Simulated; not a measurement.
```yaml
crystal:
  periodic: [false, false, false]
  atoms:
    - {symbol: Ga, position_ang: [1.737233, -1.997363, -1.152497]}
    - {symbol: Ga, position_ang: [-2.569024, -0.034050, -1.030951]}
    - {symbol: Ga, position_ang: [0.949762, -0.285229, 2.524357]}
    - {symbol: Ga, position_ang: [0.742339, 1.255140, -0.748086]}
    - {symbol: P, position_ang: [-0.061228, -0.362879, -2.115812]}
    - {symbol: P, position_ang: [-0.496237, -1.226375, -0.009154]}
    - {symbol: P, position_ang: [0.768549, 2.019737, 1.318123]}
    - {symbol: P, position_ang: [-1.071404, 0.631009, 1.214010]}
basis:
  gaussian: {orbitals: def2-TZVP, initial_orbitals: start.molden}
hamiltonian: {xc: {name: wB97X-V}}
scf: {omitted_lower_state_checks: [starts]}
output: {orbitals: {seedname: orbitals}}
```

The file start.molden holds the orbitals of an earlier run on this structure, at another level or in another basis.

```sh
$ dft run in.yaml --threads 4 --pin off --events-out ev --progress --plain --max-ram 4787MiB
```

**Question.** Does this run fit into the memory that it is given?

**Answer.** No. It has 340 basis functions, and the program plans for 6 GiB where 5 GiB are given.

Timing: the wB97X-V/def2-TZVP single point behind this (8 atoms in its input) lasted 7.5 s of wall time on 4 threads of Arm Neoverse V2. The host was shared, and the program was a development build.
